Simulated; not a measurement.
C2H7BFN, singlet: at the start structure of a reaction step.

in.yaml

```yaml
crystal:
  periodic: [false, false, false]
  atoms:
    - {symbol: B, position_ang: [-0.293256, -1.255217, -0.879559]}
    - {symbol: F, position_ang: [0.362464, -1.425598, -2.036896]}
    - {symbol: N, position_ang: [-0.035169, -0.138143, -0.092834]}
    - {symbol: C, position_ang: [-0.711819, 0.091971, 1.159066]}
    - {symbol: C, position_ang: [0.922281, 0.881285, -0.451946]}
    - {symbol: H, position_ang: [1.386794, 0.638198, -1.406001]}
    - {symbol: H, position_ang: [-1.095547, -2.078707, -0.546284]}
    - {symbol: H, position_ang: [-1.412618, -0.718555, 1.357196]}
    - {symbol: H, position_ang: [-1.268476, 1.036195, 1.137904]}
    - {symbol: H, position_ang: [0.002883, 0.144711, 1.988703]}
    - {symbol: H, position_ang: [0.435606, 1.859497, -0.538172]}
    - {symbol: H, position_ang: [1.706857, 0.964363, 0.308822]}
basis:
  gaussian: {orbitals: def2-SVP}
hamiltonian: {xc: pbe0, dispersion: d4}
```

Command:

```bash
dft run in.yaml --threads 4 --pin off --events-out ev --progress --plain --max-ram 9574MiB
```

Output of the program:

```
Functional definition: PBE0
  name "PBE0"
  cite "Adamo & Barone, J. Chem. Phys. 110, 6158 (1999) doi:10.1063/1.478522"
  cite "Perdew, Burke & Ernzerhof, Phys. Rev. Lett. 77, 3865 (1996) doi:10.1103/PhysRevLett.77.3865"
  parent pbe
  parameter a = 0.25
  parameter kappa = 0.804
  parameter beta = 0.06672455060314922
  exchange = (1 - a)*pbe_x(kappa = kappa, mu = beta*pi^2/3) + a*exact_x
  correlation = pbe_c(beta = beta)
1196 factors; their error is unknown
mean field evaluation 1: about -7055.3885 eV, gradient 4.8e1 eV
mean field evaluation 2: about -7052.5864 eV, gradient 6.0e1 eV
mean field evaluation 4: about -7060.6445 eV, gradient 2.5e0 eV
mean field evaluation 8: about -7060.6578 eV, gradient 4.7e-2 eV
mean field evaluation 16: about -7060.6469 eV, gradient 2.6e-5 eV
mean field -7060.64693413 eV, -259.4739889509 hartree, gradient 2.6e-5 eV, S^2 0.000000; 0 other end points of the search recorded, 0 dependent functions left out
reference -7060.64695995 eV, -259.4739898999 hartree; 20, 20 occupied and 85, 85 virtual orbitals, 1196 factors
Total energy: -7060.81350658 eV, -259.4801103757 hartree
```

The run took about 1.5 s on 4 CPU threads of an AMD EPYC 7R43 (shared host).
